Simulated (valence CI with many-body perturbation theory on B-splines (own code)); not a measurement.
**Forbidden lines of Cf59+**

Level of theory: configuration interaction combined with many-body perturbation theory (CI+MBPT): three valence electrons over a frozen Dirac-Fock core [Kr], a basis of 9 s, 9 p, 10 d, 8 f, 5 g, 3 h, 1 i functions for each j, with the one-electron correlation potential Σ1 (screened to all orders), the two-electron term Σ2, the three-electron term Σ3, Breit, model QED; selected single and double excitations, second order for the rest (own B-spline code, finite nucleus).

No measured spectrum was set against this ion. As an estimate, large intervals hold to a few tenths of a per cent, small ones and those within an open d or f shell to about a per cent. The list stops below the first excitations out of the core. Only levels of the ground parity were solved; by the run's estimate the other parity begins above the list, which can be wrong where configurations are misplaced.

Lines 1 to 35 of 35 in falling wavelength, among levels below 1632400 cm⁻¹, chosen from the decays that carry over 1 % of a level's rate. Wavelengths and rates use the calculated energies. Electric multipoles are in the length gauge, E1 and E2 with the static RPA response of the core. Weak lines are less certain than strong ones. Lines between different terms over intervals too small for the method are left out, as are lines whose strength nearly cancels. The highest levels of a list are the least certain. Branching is blank where the lifetime is uncertain.

Levels are named by their leading jj configuration (3d3/2^4 stands for four electrons in 3d with j = 3/2), which in mixed levels can hold well under half, so a name can repeat and another be missing. Letters in brackets count levels of one name in rising energy.

```tsv
λ vac (Å)	Upper	Lower	Type	A (s⁻¹)	Branch %
2050	(4d3/2^2 4d5/2) J=9/2	(4d3/2^2 4d5/2) J=5/2 [a]	E2	1.99e-04	
1956	(4d3/2^2 4d5/2) J=7/2	(4d3/2^2 4d5/2) J=5/2 [a]	M1	1.29e+03	18.7
716.3	(4d3/2^2 4d5/2) J=5/2 [b]	(4d3/2^2 4d5/2) J=3/2	M1	4.98e+03	1.5
186.0	(4d3/2 4d5/2^2) J=3/2 [a]	(4d3/2^2 4d5/2) J=5/2 [b]	M1	2.72e+05	3.0
180.8	(4d3/2 4d5/2^2) J=5/2 [a]	(4d3/2^2 4d5/2) J=5/2 [b]	M1	1.32e+06	24.5
166.4	(4d3/2 4d5/2^2) J=7/2 [b]	(4d3/2^2 4d5/2) J=5/2 [b]	M1	4.37e+05	18.2
165.9	(4d3/2 4d5/2^2) J=5/2 [b]	(4d3/2^2 4d5/2) J=5/2 [b]	M1	1.61e+06	51.5
165.0	(4d3/2 4d5/2^2) J=7/2 [a]	(4d3/2^2 4d5/2) J=7/2	M1	1.63e+06	19.3
162.2	(4d3/2^2 4d5/2) J=5/2 [a]	(4d3/2^3) J=3/2	M1	5.04e+06	100.0
158.2	(4d3/2 4d5/2^2) J=9/2	(4d3/2^2 4d5/2) J=7/2	M1	1.81e+06	36.1
157.7	(4d3/2 4d5/2^2) J=9/2	(4d3/2^2 4d5/2) J=9/2	M1	3.20e+06	63.7
155.8	(4d3/2^2 4d5/2) J=3/2	(4d3/2^3) J=3/2	M1	3.91e+06	99.9
153.7	(4d3/2 4d5/2^2) J=3/2 [a]	(4d3/2^2 4d5/2) J=1/2	M1	9.78e+05	10.6
152.2	(4d3/2 4d5/2^2) J=7/2 [a]	(4d3/2^2 4d5/2) J=5/2 [a]	M1	6.81e+06	80.4
150.3	(4d3/2 4d5/2^2) J=1/2	(4d3/2^2 4d5/2) J=1/2	M1	5.83e+06	93.3
150.0	(4d3/2 4d5/2^2) J=5/2 [a]	(4d3/2^2 4d5/2) J=7/2	M1	1.99e+05	3.7
149.7	(4d3/2^2 4d5/2) J=7/2	(4d3/2^3) J=3/2	E2	5.58e+03	81.3
149.6	(4d3/2^2 4d5/2) J=1/2	(4d3/2^3) J=3/2	M1	1.44e+06	99.0
147.7	(4d3/2 4d5/2^2) J=3/2 [a]	(4d3/2^2 4d5/2) J=3/2	M1	5.57e+06	60.6
147.4	(4d3/2 4d5/2^2) J=11/2	(4d3/2^2 4d5/2) J=9/2	M1	1.89e+06	99.7
144.5	(4d3/2 4d5/2^2) J=1/2	(4d3/2^2 4d5/2) J=3/2	M1	3.90e+05	6.2
144.4	(4d3/2 4d5/2^2) J=5/2 [a]	(4d3/2^2 4d5/2) J=3/2	M1	3.29e+06	61.2
143.3	(4d3/2 4d5/2^2) J=3/2 [b]	(4d3/2^2 4d5/2) J=5/2 [b]	M1	2.90e+06	72.2
142.4	(4d3/2 4d5/2^2) J=3/2 [a]	(4d3/2^2 4d5/2) J=5/2 [a]	M1	2.35e+06	25.6
140.0	(4d3/2 4d5/2^2) J=7/2 [b]	(4d3/2^2 4d5/2) J=7/2	M1	1.03e+06	42.7
139.6	(4d3/2 4d5/2^2) J=5/2 [b]	(4d3/2^2 4d5/2) J=7/2	M1	1.39e+06	44.5
139.5	(4d3/2 4d5/2^2) J=7/2 [b]	(4d3/2^2 4d5/2) J=9/2	M1	7.84e+05	32.6
139.3	(4d3/2 4d5/2^2) J=5/2 [a]	(4d3/2^2 4d5/2) J=5/2 [a]	M1	5.60e+05	10.4
130.6	(4d3/2 4d5/2^2) J=7/2 [b]	(4d3/2^2 4d5/2) J=5/2 [a]	M1	1.38e+05	5.7
130.3	(4d3/2 4d5/2^2) J=5/2 [b]	(4d3/2^2 4d5/2) J=5/2 [a]	M1	1.05e+05	3.4
128.0	(4d3/2^2 4d5/2) J=5/2 [b]	(4d3/2^3) J=3/2	M1	3.19e+05	95.5
128.0	(4d3/2^2 4d5/2) J=5/2 [b]	(4d3/2^3) J=3/2	E2	6.37e+03	1.9
123.3	(4d3/2 4d5/2^2) J=3/2 [b]	(4d3/2^2 4d5/2) J=1/2	M1	5.65e+04	1.4
119.4	(4d3/2 4d5/2^2) J=3/2 [b]	(4d3/2^2 4d5/2) J=3/2	M1	3.50e+05	8.7
115.9	(4d3/2 4d5/2^2) J=3/2 [b]	(4d3/2^2 4d5/2) J=5/2 [a]	M1	6.69e+05	16.7
```

The run behind this took 41 s of wall time on one thread of Intel Xeon 6975P-C (Granite Rapids). The host was shared with other jobs.
